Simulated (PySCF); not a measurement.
PySCF job for C2H7AlFN, SMILES C[CH2][Al]([NH2])[F], HF/def2-TZVP. The structure is a stationary point at B3LYP-D3(BJ)/def2-SVP. The structure was generated by enumeration; whether it is a known compound was not checked. The values are those of a single conformer.

```python
import numpy as np
from pyscf import gto, scf, dft, lo
from pyscf.data import radii
from pyscf.prop.polarizability import rks as pol

mol = gto.M(
    atom='''
    Al   -0.07445920    0.56043568    0.00000000
    F    -1.06222022    1.91105922   -0.00000000
    C    -0.84376221   -1.23344492   -0.00000000
    C     0.18005176   -2.38058231    0.00000000
    H    -1.51537278   -1.31625472   -0.87470806
    H    -1.51537278   -1.31625472    0.87470806
    H     0.83609645   -2.34319081    0.88594847
    H     0.83609646   -2.34319080   -0.88594847
    H    -0.30418240   -3.37192327   -0.00000000
    N     1.66914746    0.85587444   -0.00000000
    H     2.11127883    1.77015402    0.00000000
    H     2.37763827    0.12850577    0.00000000
    ''',
    basis='def2-TZVP',
    charge=0,
    spin=0,
    symmetry=True,
    max_memory=1600,
    verbose=4,
)
mf = scf.RHF(mol).density_fit(auxbasis='def2-universal-jkfit')
mf.conv_tol = 1e-10
mf.max_cycle = 100
mf.kernel()
mf.analyze()

dm = mf.make_rdm1()
dma, dmb = (dm[0], dm[1]) if dm.ndim == 3 else (dm / 2, dm / 2)
S, Zs, sl = mol.intor('int1e_ovlp'), mol.atom_charges(), mol.aoslice_by_atom()[:, 2:]
def atom_sum(d, blocks=sl):
    return np.array([d[p0:p1].sum() for p0, p1 in blocks])
pop = {'Mulliken': (atom_sum(np.diag(dma @ S)), atom_sum(np.diag(dmb @ S)))}
for name, c in (('lowdin', lo.orth_ao(mol, 'lowdin', pre_orth_ao=None)), ('meta_lowdin', lo.orth_ao(mol, 'meta_lowdin'))):
    c = S @ c
    pop[name] = (atom_sum(np.diag(c.T @ dma @ c)), atom_sum(np.diag(c.T @ dmb @ c)))
orbo = mf.mo_coeff[:, mf.mo_occ > 0]
c = S @ lo.vec_lowdin(lo.iao.iao(mol, orbo), S)
ref = lo.iao.reference_mol(mol).aoslice_by_atom()[:, 2:]
pop['IAO'] = (atom_sum(np.diag(c.T @ dma @ c), ref), atom_sum(np.diag(c.T @ dmb @ c), ref))
for name, (a, b) in pop.items():
    print(name, 'charges', (Zs - a - b).round(4), 'spin', (a - b).round(4))
PS, RS = (dma + dmb) @ S, (dma - dmb) @ S
mayer = np.array([[(PS[a:b, c:d] * PS[c:d, a:b].T + RS[a:b, c:d] * RS[c:d, a:b].T).sum() for c, d in sl] for a, b in sl])
c = S @ lo.orth_ao(mol, 'lowdin', pre_orth_ao=None)
wa, wb = c.T @ dma @ c, c.T @ dmb @ c
wiberg = np.array([[2 * (wa[a:b, e:f]**2 + wb[a:b, e:f]**2).sum() for e, f in sl] for a, b in sl])
for i in range(mol.natm):
    for j in range(i):
        if max(mayer[i, j], wiberg[i, j]) > 0.1:
            print(f'bond order {mol.atom_symbol(j)}{j + 1}-{mol.atom_symbol(i)}{i + 1}: Mayer {mayer[i, j]:.3f}, Wiberg (Lowdin) {wiberg[i, j]:.3f}')
# multipoles about the centre of nuclear charge
Zn = np.array([gto.charge(mol.atom_pure_symbol(i)) for i in range(mol.natm)])
O = Zn @ mol.atom_coords() / Zn.sum()
R = mol.atom_coords() - O
with mol.with_common_orig(O):
    r, rr = mol.intor('int1e_r'), mol.intor('int1e_rr').reshape(3, 3, mol.nao, mol.nao)
dip = (Zs @ R - np.einsum('xij,ij->x', r, dma + dmb)) * 2.541746473
q2 = np.einsum('a,ax,ay->xy', Zs, R, R) - np.einsum('xyij,ij->xy', rr, dma + dmb)
quad = (1.5 * q2 - 0.5 * np.trace(q2) * np.eye(3)) * 1.3450342
print('dipole / D', dip.round(4), 'traceless quadrupole (Buckingham) / D A', quad.round(4))
# charges fitted to the electrostatic potential on shells of 1.4 to 2.0 van der Waals radii
rv = radii.VDW[Zn]
leb = dft.LebedevGrid.MakeAngularGrid(50)[:, :3]
pts = np.vstack([p for s in (1.4, 1.6, 1.8, 2.0) for i in range(mol.natm) for p in [mol.atom_coord(i) + s * rv[i] * leb]
                 for p in [p[(np.linalg.norm(p[:, None] - mol.atom_coords(), axis=2) >= s * rv - 1e-6).all(1)]]])
A = 1 / np.linalg.norm(pts[:, None] - mol.atom_coords(), axis=2)
V = A @ Zs - np.hstack([np.einsum('gij,ij->g', mol.intor('int1e_grids', grids=p), dma + dmb) for p in np.array_split(pts, 40)])
n = mol.natm
esp = np.linalg.solve(np.block([[A.T @ A, np.ones((n, 1))], [np.ones((1, n)), np.zeros((1, 1))]]), np.r_[A.T @ V, mol.charge])[:n]
print('ESP charges', esp.round(4))
p = pol.Polarizability(mf)
p.max_cycle_cphf = 60
try:
    alpha = p.polarizability()
except RuntimeError as err:
    print('polarisability failed:', err)
```

Log of the run:

```
PySCF version 2.14.0

[INPUT] verbose = 4
[INPUT] num. atoms = 12
[INPUT] num. electrons = 48
[INPUT] charge = 0
[INPUT] spin (= nelec alpha-beta = 2S) = 0
[INPUT] symmetry True subgroup None
[INPUT] Mole.unit = angstrom
[INPUT] Symbol           X                Y                Z      unit          X                Y                Z       unit  Magmom
[INPUT]  1 Al    -0.074459200000   0.560435680000   0.000000000000 AA   -0.140707495454   1.059069945634   0.000000000000 Bohr   0.0
[INPUT]  2 F     -1.062220220000   1.911059220000   0.000000000000 AA   -2.007305299775   3.611378533625   0.000000000000 Bohr   0.0
[INPUT]  3 C     -0.843762210000  -1.233444920000   0.000000000000 AA   -1.594479491158  -2.330873088536   0.000000000000 Bohr   0.0
[INPUT]  4 C      0.180051760000  -2.380582310000   0.000000000000 AA    0.340248514646  -4.498648582884   0.000000000000 Bohr   0.0
[INPUT]  5 H     -1.515372780000  -1.316254720000  -0.874708060000 AA   -2.863639530821  -2.487360930966  -1.652958672350 Bohr   0.0
[INPUT]  6 H     -1.515372780000  -1.316254720000   0.874708060000 AA   -2.863639530821  -2.487360930966   1.652958672350 Bohr   0.0
[INPUT]  7 H      0.836096450000  -2.343190810000   0.885948470000 AA    1.579993304221  -4.427988888498   1.674199968777 Bohr   0.0
[INPUT]  8 H      0.836096460000  -2.343190800000  -0.885948470000 AA    1.579993323118  -4.427988869601  -1.674199968777 Bohr   0.0
[INPUT]  9 H     -0.304182400000  -3.371923270000   0.000000000000 AA   -0.574821427913  -6.372011493348   0.000000000000 Bohr   0.0
[INPUT] 10 N      1.669147460000   0.855874440000   0.000000000000 AA    3.154231560913   1.617368288615   0.000000000000 Bohr   0.0
[INPUT] 11 H      2.111278830000   1.770154020000   0.000000000000 AA    3.989738761292   3.345106296098   0.000000000000 Bohr   0.0
[INPUT] 12 H      2.377638270000   0.128505770000   0.000000000000 AA    4.493085153585   0.242840710726   0.000000000000 Bohr   0.0

nuclear repulsion = 218.147777227373
[...]
MO #172 (A' #114), energy= 4.75037389346912 occ= 0
MO #173 (A" #59), energy= 4.81164086468153 occ= 0
MO #174 (A' #115), energy= 4.84679912443109 occ= 0
MO #175 (A' #116), energy= 4.87762249898562 occ= 0
MO #176 (A" #60), energy= 5.08356858136294 occ= 0
MO #177 (A' #117), energy= 5.15731714424753 occ= 0
MO #178 (A" #61), energy= 5.24802667400393 occ= 0
MO #179 (A' #118), energy= 5.26385161900505 occ= 0
MO #180 (A' #119), energy= 5.49176628521354 occ= 0
MO #181 (A' #120), energy= 5.56990286275523 occ= 0
MO #182 (A' #121), energy= 5.74508012475327 occ= 0
MO #183 (A' #122), energy= 6.09587222276912 occ= 0
MO #184 (A' #123), energy= 7.43674058121426 occ= 0
MO #185 (A" #62), energy= 7.44232552501641 occ= 0
MO #186 (A" #63), energy= 7.45156268203329 occ= 0
MO #187 (A' #124), energy= 7.45193022956387 occ= 0
MO #188 (A" #64), energy= 7.45699835548099 occ= 0
MO #189 (A' #125), energy= 7.4636304536402 occ= 0
MO #190 (A' #126), energy= 7.4658712142341 occ= 0
MO #191 (A' #127), energy= 8.65323000744162 occ= 0
MO #192 (A" #65), energy= 8.99073003466932 occ= 0
MO #193 (A' #128), energy= 9.04145047645296 occ= 0
MO #194 (A" #66), energy= 9.17243408669648 occ= 0
MO #195 (A' #129), energy= 9.32959343820358 occ= 0
MO #196 (A' #130), energy= 9.36857495424492 occ= 0
MO #197 (A" #67), energy= 9.94774106497104 occ= 0
MO #198 (A' #131), energy= 10.4338309485061 occ= 0
MO #199 (A' #132), energy= 10.5066638251427 occ= 0
MO #200 (A' #133), energy= 23.3532576609616 occ= 0
MO #201 (A' #134), energy= 23.3937870227934 occ= 0
MO #202 (A' #135), energy= 33.0620194165379 occ= 0
MO #203 (A' #136), energy= 58.7902762379435 occ= 0
 ** Mulliken pop on meta-lowdin orthogonal AOs  **
 ** Mulliken pop  **
pop of  0 Al 1s           1.99998
pop of  0 Al 2s           1.99925
pop of  0 Al 3s           0.63662
pop of  0 Al 4s           0.00430
pop of  0 Al 5s           0.00005
pop of  0 Al 2px          1.99998
pop of  0 Al 2py          1.99998
pop of  0 Al 2pz          1.99998
pop of  0 Al 3px          0.38839
pop of  0 Al 3py          0.40254
pop of  0 Al 3pz          0.25429
pop of  0 Al 4px          0.00695
pop of  0 Al 4py          0.00879
pop of  0 Al 4pz          0.00089
pop of  0 Al 5px          0.00033
pop of  0 Al 5py          0.00053
pop of  0 Al 5pz          0.00021
pop of  0 Al 6px          0.00052
pop of  0 Al 6py          0.00049
pop of  0 Al 6pz          0.00000
pop of  0 Al 3dxy         0.00523
pop of  0 Al 3dyz         0.00408
pop of  0 Al 3dz^2        0.00264
pop of  0 Al 3dxz         0.01983
pop of  0 Al 3dx2-y2      0.01050
pop of  0 Al 4dxy         0.00324
pop of  0 Al 4dyz         0.00056
pop of  0 Al 4dz^2        0.00051
pop of  0 Al 4dxz         0.00028
pop of  0 Al 4dx2-y2      0.00207
pop of  0 Al 4f-3         0.00105
pop of  0 Al 4f-2         0.00065
pop of  0 Al 4f-1         0.00022
pop of  0 Al 4f+0         0.00133
pop of  0 Al 4f+1         0.00033
pop of  0 Al 4f+2         0.00054
pop of  0 Al 4f+3         0.00058
pop of  1 F 1s            1.99999
pop of  1 F 2s            1.83623
pop of  1 F 3s            0.00065
pop of  1 F 4s            0.00030
pop of  1 F 5s            0.00003
pop of  1 F 2px           1.91984
pop of  1 F 2py           1.90211
pop of  1 F 2pz           1.93194
pop of  1 F 3px           0.00188
pop of  1 F 3py           0.00184
pop of  1 F 3pz           0.00228
pop of  1 F 4px           0.00148
pop of  1 F 4py           0.00185
pop of  1 F 4pz           0.00094
pop of  1 F 3dxy          0.00261
pop of  1 F 3dyz          0.00102
pop of  1 F 3dz^2         0.00084
pop of  1 F 3dxz          0.00052
pop of  1 F 3dx2-y2       0.00146
pop of  1 F 4dxy          0.00046
pop of  1 F 4dyz          0.00017
pop of  1 F 4dz^2         0.00014
pop of  1 F 4dxz          0.00008
pop of  1 F 4dx2-y2       0.00023
pop of  1 F 4f-3          0.00004
pop of  1 F 4f-2          0.00002
pop of  1 F 4f-1          0.00002
pop of  1 F 4f+0          0.00001
pop of  1 F 4f+1          0.00001
pop of  1 F 4f+2          0.00000
pop of  1 F 4f+3          0.00005
pop of  2 C 1s            1.99999
pop of  2 C 2s            1.06082
pop of  2 C 3s            0.00109
pop of  2 C 4s            0.00330
pop of  2 C 5s            0.00026
pop of  2 C 2px           1.10661
pop of  2 C 2py           1.21399
pop of  2 C 2pz           1.08779
pop of  2 C 3px           0.00210
pop of  2 C 3py           0.00210
pop of  2 C 3pz           0.00125
pop of  2 C 4px           0.00036
pop of  2 C 4py           0.00155
pop of  2 C 4pz           0.00036
pop of  2 C 3dxy          0.00188
pop of  2 C 3dyz          0.00023
pop of  2 C 3dz^2         0.00147
pop of  2 C 3dxz          0.00178
pop of  2 C 3dx2-y2       0.00099
pop of  2 C 4dxy          0.00037
pop of  2 C 4dyz          0.00036
pop of  2 C 4dz^2         0.00011
pop of  2 C 4dxz          0.00050
pop of  2 C 4dx2-y2       0.00039
pop of  2 C 4f-3          0.00015
pop of  2 C 4f-2          0.00002
pop of  2 C 4f-1          0.00002
pop of  2 C 4f+0          0.00002
pop of  2 C 4f+1          0.00119
pop of  2 C 4f+2          0.00010
pop of  2 C 4f+3          0.00050
pop of  3 C 1s            1.99999
pop of  3 C 2s            1.02182
pop of  3 C 3s            0.00193
pop of  3 C 4s            0.00104
pop of  3 C 5s            0.00002
pop of  3 C 2px           1.06273
pop of  3 C 2py           1.05663
pop of  3 C 2pz           1.09328
pop of  3 C 3px           0.00179
pop of  3 C 3py           0.00170
pop of  3 C 3pz           0.00197
pop of  3 C 4px           0.00029
pop of  3 C 4py           0.00035
pop of  3 C 4pz           0.00028
pop of  3 C 3dxy          0.00218
pop of  3 C 3dyz          0.00009
pop of  3 C 3dz^2         0.00167
pop of  3 C 3dxz          0.00248
pop of  3 C 3dx2-y2       0.00111
pop of  3 C 4dxy          0.00025
pop of  3 C 4dyz          0.00004
pop of  3 C 4dz^2         0.00019
pop of  3 C 4dxz          0.00034
pop of  3 C 4dx2-y2       0.00017
pop of  3 C 4f-3          0.00009
pop of  3 C 4f-2          0.00001
pop of  3 C 4f-1          0.00004
pop of  3 C 4f+0          0.00001
pop of  3 C 4f+1          0.00130
pop of  3 C 4f+2          0.00005
pop of  3 C 4f+3          0.00067
pop of  4 H 1s            0.89588
pop of  4 H 2s            0.00364
pop of  4 H 3s            0.00155
pop of  4 H 2px           0.00051
pop of  4 H 2py           0.00014
pop of  4 H 2pz           0.00064
pop of  5 H 1s            0.89588
pop of  5 H 2s            0.00364
pop of  5 H 3s            0.00155
pop of  5 H 2px           0.00051
pop of  5 H 2py           0.00014
pop of  5 H 2pz           0.00064
pop of  6 H 1s            0.91105
pop of  6 H 2s            0.00370
pop of  6 H 3s            0.00165
pop of  6 H 2px           0.00047
pop of  6 H 2py           0.00002
pop of  6 H 2pz           0.00085
pop of  7 H 1s            0.91105
pop of  7 H 2s            0.00370
pop of  7 H 3s            0.00165
pop of  7 H 2px           0.00047
pop of  7 H 2py           0.00002
pop of  7 H 2pz           0.00085
pop of  8 H 1s            0.90325
pop of  8 H 2s            0.00421
pop of  8 H 3s            0.00175
pop of  8 H 2px           0.00028
pop of  8 H 2py           0.00097
pop of  8 H 2pz           0.00001
pop of  9 N 1s            1.99999
pop of  9 N 2s            1.34099
pop of  9 N 3s            0.00125
pop of  9 N 4s            0.00229
pop of  9 N 5s            0.00013
pop of  9 N 2px           1.40718
pop of  9 N 2py           1.22718
pop of  9 N 2pz           1.77362
pop of  9 N 3px           0.00158
pop of  9 N 3py           0.00103
pop of  9 N 3pz           0.03160
pop of  9 N 4px           0.00208
pop of  9 N 4py           0.00094
pop of  9 N 4pz           0.00015
pop of  9 N 3dxy          0.00164
pop of  9 N 3dyz          0.00003
pop of  9 N 3dz^2         0.00241
pop of  9 N 3dxz          0.00011
pop of  9 N 3dx2-y2       0.00119
pop of  9 N 4dxy          0.00032
pop of  9 N 4dyz          0.00001
pop of  9 N 4dz^2         0.00016
pop of  9 N 4dxz          0.00005
pop of  9 N 4dx2-y2       0.00014
pop of  9 N 4f-3          0.00020
pop of  9 N 4f-2          0.00000
pop of  9 N 4f-1          0.00029
pop of  9 N 4f+0          0.00033
pop of  9 N 4f+1          0.00036
pop of  9 N 4f+2          0.00001
pop of  9 N 4f+3          0.00065
pop of  10 H 1s           0.75803
pop of  10 H 2s           0.00499
pop of  10 H 3s           0.00314
pop of  10 H 2px          0.00029
pop of  10 H 2py          0.00086
pop of  10 H 2pz          0.00149
pop of  11 H 1s           0.75934
pop of  11 H 2s           0.00447
pop of  11 H 3s           0.00308
pop of  11 H 2px          0.00062
pop of  11 H 2py          0.00057
pop of  11 H 2pz          0.00156
 [note: PySCF takes these on meta-Lowdin orbitals]
 ** Mulliken atomic charges  **
charge of    0Al =      1.24227
charge of    1F =     -0.60905
charge of    2C =     -0.49164
charge of    3C =     -0.25453
charge of    4H =      0.09764
charge of    5H =      0.09764
charge of    6H =      0.08225
charge of    7H =      0.08225
charge of    8H =      0.08952
charge of    9N =     -0.79790
charge of   10H =      0.23120
charge of   11H =      0.23036
Dipole moment(X, Y, Z, Debye):  1.57381, -1.54226, -0.00000
Mulliken charges [ 0.9836 -0.4744 -0.447  -0.3193  0.1112  0.1112  0.0991  0.0991  0.1096
 -0.7741  0.2528  0.248 ] spin [0. 0. 0. 0. 0. 0. 0. 0. 0. 0. 0. 0.]
lowdin charges [ 0.1533 -0.1013 -0.4065 -0.3062  0.1427  0.1427  0.1106  0.1106  0.1062
 -0.2781  0.1635  0.1626] spin [0. 0. 0. 0. 0. 0. 0. 0. 0. 0. 0. 0.]
meta_lowdin charges [ 1.2423 -0.6091 -0.4916 -0.2545  0.0976  0.0976  0.0823  0.0823  0.0895
 -0.7979  0.2312  0.2304] spin [0. 0. 0. 0. 0. 0. 0. 0. 0. 0. 0. 0.]
IAO charges [ 1.4252 -0.6358 -0.6279 -0.3354  0.1252  0.1252  0.1096  0.1096  0.118
 -0.9408  0.264   0.2632] spin [0. 0. 0. 0. 0. 0. 0. 0. 0. 0. 0. 0.]
bond order Al1-F2: Mayer 0.913, Wiberg (Lowdin) 1.566
bond order Al1-C3: Mayer 0.967, Wiberg (Lowdin) 1.047
bond order Al1-C4: Mayer 0.018, Wiberg (Lowdin) 0.178
bond order C3-C4: Mayer 0.955, Wiberg (Lowdin) 1.302
bond order Al1-H5: Mayer 0.016, Wiberg (Lowdin) 0.109
bond order C3-H5: Mayer 0.955, Wiberg (Lowdin) 0.840
bond order Al1-H6: Mayer 0.016, Wiberg (Lowdin) 0.109
bond order C3-H6: Mayer 0.955, Wiberg (Lowdin) 0.840
bond order C4-H7: Mayer 0.986, Wiberg (Lowdin) 0.913
bond order C4-H8: Mayer 0.986, Wiberg (Lowdin) 0.913
bond order C4-H9: Mayer 0.987, Wiberg (Lowdin) 0.917
bond order Al1-N10: Mayer 1.116, Wiberg (Lowdin) 1.530
bond order Al1-H11: Mayer 0.014, Wiberg (Lowdin) 0.107
bond order N10-H11: Mayer 0.918, Wiberg (Lowdin) 0.950
bond order Al1-H12: Mayer 0.014, Wiberg (Lowdin) 0.109
bond order N10-H12: Mayer 0.920, Wiberg (Lowdin) 0.949
dipole / D [ 1.5738 -1.5423 -0.    ] traceless quadrupole (Buckingham) / D A [[ 1.7856  5.7294 -0.    ]
 [ 5.7294 -5.6056  0.    ]
 [-0.      0.      3.82  ]]
ESP charges [ 1.3033 -0.5378 -0.4951  0.0932  0.0704  0.0704 -0.0154 -0.0154  0.0072
 -1.3195  0.4428  0.3961]
Isotropic polarizability 49.7133026197
Polarizability anisotropy 9.18648899771
```

The run converged. The polarisabilities are in bohr³. The anisotropy that PySCF prints uses only the diagonal elements of the tensor; it leaves out the xy element (1.49 bohr³ in this frame), so the rotationally invariant anisotropy is somewhat larger.
